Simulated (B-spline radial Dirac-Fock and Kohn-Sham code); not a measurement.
## Form factor and incoherent scattering function of Tm³⁺

System: the Tm³⁺ ion, configuration [Xe] 4f12, inside a Watson sphere of charge -3 and radius 1.8 Å (a model of the Madelung potential; inside it an electron's potential energy is raised by 24.0 eV).

These are calculated numbers from a radial finite-basis atomic code; the model is relativistic Hartree-Fock (Dirac-Fock) wave functions, averaged over the configuration. f₀ is the Fourier transform of the spherical electron density, S the Waller-Hartree incoherent function, and s = sin θ/λ.

```tsv
s (Å⁻¹)	f₀	S
0	66.000	0.000
0.05	65.408	0.638
0.1	63.718	2.347
0.15	61.160	4.657
0.2	58.039	7.133
0.25	54.656	9.539
0.3	51.254	11.815
0.35	47.993	13.963
0.4	44.957	15.985
0.45	42.171	17.870
0.5	39.626	19.616
0.6	35.160	22.736
0.7	31.363	25.500
0.8	28.111	28.023
0.9	25.345	30.356
1	23.027	32.527
1.1	21.114	34.561
1.2	19.552	36.474
1.4	17.218	39.945
1.6	15.533	42.908
1.8	14.138	45.362
2	12.849	47.379
2.5	9.881	51.127
3	7.584	53.810
3.5	6.122	55.877
4	5.266	57.517
5	4.287	59.924
6	3.496	61.551
```

f₀ starts at the number of electrons, 66, and has fallen to half at s ≈ 0.66 Å⁻¹. The sum of ⟨r²⟩ over the electrons is 32.54 bohr².
